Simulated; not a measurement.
Isoelectronic series with 6 electrons, all held in the configuration [He] 2s2 2p2, which need not be the ground one along the series. Method: scalar-relativistic Kohn-Sham, PBE, spin-unpolarised, spherical densities, point nucleus; computed with a radial shooting solver on a logarithmic mesh with Libxc functionals. Total energies (hartree) and orbital eigenvalues (Ry):

ion     E (hartree)         2p         2s
Pu88+   -14879.6662  -2151.421  -2442.864
No96+   -18143.5210  -2581.887  -3023.025
Og112+  -26748.8385  -3590.185  -4622.879

Estimate the row of Ds104+.

Answer. E (hartree) -22018.5497; 2p -3060.446; 2s -3730.275.

Run times: 4 timed runs behind this took 0.06 to 5.2 s of wall time each, on one thread of Arm Neoverse N1. The hosts were shared, so the times are rough.
